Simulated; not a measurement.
Task: These are the eigenvalues of the occupied orbitals of an atom or ion with whole-number occupations (eV). Method: scalar-relativistic Kohn-Sham, r2SCAN, spin-polarised, spherical densities, finite nucleus; meta-GGA in the generalised Kohn-Sham scheme; Fermi nuclear charge, rms radius of each element as measured or else 0.836 A^(1/3) + 0.57 fm; computed with a radial shooting solver on a logarithmic mesh with Libxc functionals.

| orbital | eigenvalue |
|---|---|
| 1s down | -128884.1 |
| 1s up | -128884.1 |
| 2s down | -24574.09 |
| 2s up | -24574.08 |
| 2p up | -20113.68 |
| 2p down | -20113.68 |
| 3s up | -6339.548 |
| 3s down | -6338.433 |
| 3p up | -5109.853 |
| 3p down | -5108.681 |
| 3d up | -4107.217 |
| 3d down | -4106.327 |
| 4s up | -1697.494 |
| 4s down | -1696.983 |
| 4p up | -1295.076 |
| 4p down | -1294.756 |
| 4d up | -911.7019 |
| 4d down | -911.2937 |
| 4f up | -515.1915 |
| 4f down | -514.2811 |
| 5s up | -420.7166 |
| 5s down | -417.5712 |
| 5p up | -294.6270 |
| 5p down | -290.2416 |
| 5d up | -166.1588 |
| 5d down | -160.8220 |
| 6s up | -97.6035 |
| 6s down | -93.4389 |
| 6p up | -65.1007 |
| 6p down | -62.3017 |
| 5f up | -47.9814 |

Which element is it, and in what charge state? The configuration may be excited. Open shells, if any, are filled with parallel spins first.

Result: Z = 96, curium, charge +4: Cm4+ in [Rn] 5f6. The list shows which subshells hold electrons but not how many an open one holds; the 1s level, -4736.4 hartree, gives Z - s = 97.3 by -(Z - s)^2/2, which with screening and relativity narrows Z to a few neighbours, and the depths of the outer levels then fix element, charge and occupations together.

Time and hardware: the calculation behind this needed 0.38 s on one thread (processor not recorded).
